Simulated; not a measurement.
Nudged elastic band run: ClGeH4N

The input (input.yaml):

```yaml
crystal:
  periodic: [false, false, false]
  atoms:
    - { symbol: Ge, position_ang: [-0.551899, 0.042932, 0.393399] }
    - { symbol: Cl, position_ang: [0.142221, 1.789712, 1.542057] }
    - { symbol: "N", position_ang: [0.63921, -0.513168, -0.874898] }
    - { symbol: H, position_ang: [1.531967, -0.84966, -0.518016] }
    - { symbol: H, position_ang: [-1.840059, 0.47737, -0.320388] }
    - { symbol: H, position_ang: [-0.735577, -1.094834, 1.407877] }
    - { symbol: H, position_ang: [0.814036, 0.147846, -1.629932] }
magnetization:
  spin_polarized: true
basis:
  gaussian: { orbitals: def2-SVP }
hamiltonian:
  xc: b3lyp
neb:
  order_check: false
  images: 7
  f_tol: 0.05
  max_iterations: 60
  final_atoms:
    - { symbol: Ge, position_ang: [-1.12497021, -0.35930808, -0.10497958] }
    - { symbol: Cl, position_ang: [2.28412946, 0.82997903, 1.58417528] }
    - { symbol: "N", position_ang: [0.41955172, 0.08566205, -0.69547951] }
    - { symbol: H, position_ang: [1.57534151, 0.5265991, 0.47826042] }
    - { symbol: H, position_ang: [-2.33390754, -0.80172504, -0.95448284] }
    - { symbol: H, position_ang: [-1.344114, -0.32035545, 1.40636347] }
    - { symbol: H, position_ang: [0.52386806, 0.03934639, -1.71375824] }
  initial_path:
    images:
      - { positions_ang: [[-0.551899, 0.042932, 0.393399], [0.142221, 1.789712, 1.542057], [0.63921, -0.513168, -0.874898], [1.531967, -0.84966, -0.518016], [-1.840059, 0.47737, -0.320388], [-0.735577, -1.094834, 1.407877], [0.814036, 0.147846, -1.629932]] }
      - { positions_ang: [[-0.59919461, -0.02689316, 0.3357009], [0.32601288, 1.69684857, 1.48803816], [0.66383077, -0.52009735, -0.84667055], [1.48552625, -0.53965226, -0.3942463], [-1.88331716, 0.48573356, -0.29911489], [-0.80333681, -1.1254103, 1.37613505], [0.81037769, 0.02966894, -1.65974336]] }
      - { positions_ang: [[-0.64649023, -0.09671832, 0.2780028], [0.50980475, 1.60398514, 1.43401931], [0.68845154, -0.52702669, -0.8184431], [1.43908549, -0.22964453, -0.27047661], [-1.92657531, 0.49409712, -0.27784177], [-0.87109662, -1.1559866, 1.34439309], [0.80671937, -0.08850812, -1.68955472]] }
      - { positions_ang: [[-0.69378584, -0.16654347, 0.22030469], [0.69359663, 1.5111217, 1.38000047], [0.71307231, -0.53395604, -0.79021566], [1.39264474, 0.08036321, -0.14670691], [-1.96983347, 0.50246067, -0.25656866], [-0.93885642, -1.18656289, 1.31265114], [0.80306106, -0.20668518, -1.71936608]] }
      - { positions_ang: [[-0.74108145, -0.23636863, 0.16260659], [0.8773885, 1.41825827, 1.32598162], [0.73769308, -0.54088539, -0.76198821], [1.34620398, 0.39037095, -0.02293721], [-2.01309162, 0.51082423, -0.23529555], [-1.00661623, -1.21713919, 1.28090919], [0.79940274, -0.32486224, -1.74917744]] }
      - { positions_ang: [[-0.83705364, -0.26710349, 0.09571005], [1.22907374, 1.27118846, 1.39053004], [0.65815774, -0.38424853, -0.74536103], [1.40348836, 0.42442799, 0.1023622], [-2.0932956, 0.18268691, -0.41509237], [-1.09099067, -0.99294326, 1.31227276], [0.73051907, -0.23381008, -1.74032264]] }
      - { positions_ang: [[-0.93302583, -0.29783836, 0.02881351], [1.58075898, 1.12411865, 1.45507845], [0.5786224, -0.22761167, -0.72873386], [1.46077275, 0.45848502, 0.22766161], [-2.17349958, -0.1454504, -0.5948892], [-1.17536512, -0.76874732, 1.34363633], [0.6616354, -0.14275792, -1.73146784]] }
      - { positions_ang: [[-1.02899802, -0.32857322, -0.03808304], [1.93244422, 0.97704884, 1.51962687], [0.49908706, -0.07097481, -0.71210669], [1.51805713, 0.49254206, 0.35296101], [-2.25370356, -0.47358772, -0.77468602], [-1.25973956, -0.54455138, 1.3749999], [0.59275173, -0.05170576, -1.72261304]] }
      - { positions_ang: [[-1.12497021, -0.35930808, -0.10497958], [2.28412946, 0.82997903, 1.58417528], [0.41955172, 0.08566205, -0.69547951], [1.57534151, 0.5265991, 0.47826042], [-2.33390754, -0.80172504, -0.95448284], [-1.344114, -0.32035545, 1.40636347], [0.52386806, 0.03934639, -1.71375824]] }
```

Launched with:

```bash
$ dft run input.yaml --threads 2 --pin off --max-ram 3072MiB --backend cpu --events-out ev --progress --plain --runs-dir out
```

Output, in part (warnings, iteration lines, the closing report on the highest movable image, with atoms numbered from 0):

```
NEB end point (image 0): max|allowed force component| = 1.066e-2 eV/Å (the criterion of neb.relax_end_points is 1.000e-2)
NEB end point (image 8): max|allowed force component| = 1.779e-2 eV/Å (the criterion of neb.relax_end_points is 1.000e-2)
NEB iter   1: max|band force component| = 4.123e0 eV/Å  barrier→ = 3.3480 eV  barrier← = 0.6582 eV  Δτ_max = 0.1965 Å  (258 SCF iters)
NEB iter   2: max|band force component| = 2.222e0 eV/Å  barrier→ = 2.8689 eV  barrier← = 0.1790 eV  Δτ_max = 0.1971 Å  (214 SCF iters)
NEB iter   3: max|band force component| = 2.371e0 eV/Å  barrier→ = 2.7983 eV  barrier← = 0.1085 eV  Δτ_max = 0.0996 Å  (217 SCF iters)
NEB iter   4: max|band force component| = 1.006e0 eV/Å  barrier→ = 2.7939 eV  barrier← = 0.1040 eV  Δτ_max = 0.1935 Å  (208 SCF iters)
NEB iter   5: max|band force component| = 6.628e-1 eV/Å  barrier→ = 2.7732 eV  barrier← = 0.0833 eV  Δτ_max = 0.0427 Å  (217 SCF iters)
NEB iter   6: max|band force component| = 3.157e-1 eV/Å  barrier→ = 2.7672 eV  barrier← = 0.0774 eV  CI = image 6  Δτ_max = 0.2000 Å  (202 SCF iters)
NEB iter   7: max|band force component| = 7.750e-1 eV/Å  barrier→ = 2.8602 eV  barrier← = 0.1704 eV  CI = image 6  Δτ_max = 0.0684 Å  (212 SCF iters)
NEB iter   8: max|band force component| = 4.549e-1 eV/Å  barrier→ = 2.8575 eV  barrier← = 0.1677 eV  CI = image 6  Δτ_max = 0.0561 Å  (207 SCF iters)
NEB iter   9: max|band force component| = 1.872e-1 eV/Å  barrier→ = 2.8476 eV  barrier← = 0.1577 eV  CI = image 6  Δτ_max = 0.0356 Å  (201 SCF iters)
NEB iter  10: max|band force component| = 1.054e-1 eV/Å  barrier→ = 2.8429 eV  barrier← = 0.1530 eV  CI = image 6  Δτ_max = 0.0467 Å  (200 SCF iters)
NEB iter  11: max|band force component| = 1.299e-1 eV/Å  barrier→ = 2.8401 eV  barrier← = 0.1502 eV  CI = image 6  Δτ_max = 0.0234 Å  (198 SCF iters)
NEB iter  12: max|band force component| = 7.136e-2 eV/Å  barrier→ = 2.8389 eV  barrier← = 0.1490 eV  CI = image 6  Δτ_max = 0.0234 Å  (205 SCF iters)
NEB iter  13: max|band force component| = 5.232e-2 eV/Å  barrier→ = 2.8377 eV  barrier← = 0.1479 eV  CI = image 6  Δτ_max = 0.0234 Å  (202 SCF iters)
NEB iter  14: max|band force component| = 6.656e-2 eV/Å  barrier→ = 2.8368 eV  barrier← = 0.1470 eV  CI = image 6  Δτ_max = 0.0117 Å  (202 SCF iters)
NEB iter  15: max|band force component| = 6.140e-2 eV/Å  barrier→ = 2.8364 eV  barrier← = 0.1466 eV  CI = image 6  Δτ_max = 0.0117 Å  (186 SCF iters)
NEB iter  16: max|band force component| = 4.477e-2 eV/Å  barrier→ = 2.8360 eV  barrier← = 0.1462 eV  CI = image 6  Δτ_max = 0.0173 Å  (184 SCF iters)
NEB iter  17: max|band force component| = 4.431e-2 eV/Å  barrier→ = 2.8356 eV  barrier← = 0.1457 eV  CI = image 6  Δτ_max = 0.0130 Å  (30 SCF iters)
NEB iter  18: max|band force component| = 7.874e-2 eV/Å  barrier→ = 2.8354 eV  barrier← = 0.1455 eV  CI = image 6  Δτ_max = 0.0237 Å  (29 SCF iters)
NEB iter  19: max|band force component| = 7.961e-2 eV/Å  barrier→ = 2.8353 eV  barrier← = 0.1454 eV  CI = image 6  Δτ_max = 0.0117 Å  (200 SCF iters)
NEB iter  20: max|band force component| = 2.349e-2 eV/Å  barrier→ = 2.8352 eV  barrier← = 0.1454 eV  CI = image 6  Δτ_max = 0.0000 Å  (413 SCF iters)
Total energy: -70584.10502927 eV, -2593.9180162010 hartree
Atom 0 at    -0.964807    -0.308619     0.027022 Å, force    -0.000956     0.001916    -0.000610 eV/Å
Atom 1 at     1.707744     0.974736     1.576964 Å, force     0.001510    -0.000594     0.002627 eV/Å
Atom 2 at     0.574519    -0.115688    -0.725195 Å, force     0.002160     0.003142     0.001002 eV/Å
Atom 3 at     1.322812     0.337570     0.141667 Å, force    -0.001256    -0.001071    -0.001623 eV/Å
Atom 4 at    -2.249210    -0.395770    -0.814899 Å, force     0.000555    -0.002207    -0.000554 eV/Å
Atom 5 at    -1.055392    -0.497173     1.529860 Å, force     0.000201     0.000547    -0.000063 eV/Å
Atom 6 at     0.664233     0.005142    -1.735320 Å, force    -0.002213    -0.001733    -0.000779 eV/Å
Dipole moment:    -1.204257    -0.523425    -0.844546 e Å
```

The forces met the threshold. The band force fell under the threshold earlier too, but the program's further tests of the path sent the band on. A vibrational analysis at the climbing image gives one clearly imaginary mode, 581i cm⁻¹: a first-order saddle point. The orbitals stay closed-shell, which can raise the energy where a bond breaks towards radicals; this wasn't checked here.

Final band (atoms are numbered from 1 in the order of the input):

| image | path coordinate (Å) | energy (kJ/mol) | Ge1–Cl2 (Å) | N3–H4 (Å) | Cl2–H4 (Å) |
| --- | --- | --- | --- | --- | --- |
| 0 | 0.00 | 0.0 | 2.20 | 1.02 | 3.63 |
| 1 | 0.53 | 4.0 | 2.20 | 1.02 | 3.31 |
| 2 | 1.06 | 21.5 | 2.21 | 1.02 | 2.84 |
| 3 | 1.60 | 76.2 | 2.29 | 1.02 | 2.45 |
| 4 | 2.13 | 165.5 | 2.56 | 1.03 | 2.16 |
| 5 | 2.66 | 244.9 | 2.98 | 1.07 | 1.94 |
| 6 | 3.19 | 273.6 | 3.35 | 1.23 | 1.62 |
| 7 | 3.75 | 261.3 | 3.71 | 1.65 | 1.36 |
| 8 | 4.30 | 259.5 | 3.99 | 1.71 | 1.35 |

Time of the run: 3.6 min on 2 threads of AMD EPYC 9R14 (Zen 4), on a shared host, peak memory 0.27 GiB.
